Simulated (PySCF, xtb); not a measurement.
In(H)2(OH)(OH2) (H₅InO₂), SMILES O.[OH][InH2] (of its parts, which are bonded in the computed structure), neutral, multiplicity 1.

GFN2-xTB (xtb) at its own geometry gives an orbital gap of 5.40 eV and a dipole moment of 1.98 D.

Geometry: B3LYP-D3(BJ)/def2-SVP. The def2 effective core potentials stand for the cores of In; spin–orbit coupling is left out.

Task: What does B3LYP/def2-TZVPD run with PySCF give? (Estimate from the structure and the level; the computed values follow.)

Result: gap 6.70 eV (levels -7.74 and -1.04 eV), dipole 0.72 D.
